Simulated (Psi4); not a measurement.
K, doublet.

The Psi4 input:
```
memory 2 GB

molecule {
0 2
  K     0.00000000    0.00000000    0.00000000
}

set basis def2-tzvp
set reference uks

energy('b3lyp')
print_variables()
```

**Question.** What is the computed <S^2> (B3LYP/def2-TZVP run with Psi4)?

**Answer.** 0.750

**Question.** What is the computed number of basis functions (B3LYP/def2-TZVP)?

**Answer.** 33

The <S^2> belongs to the state on which the SCF converged, which isn't shown to be the lowest. The number of basis functions depends only on the element and the basis set.
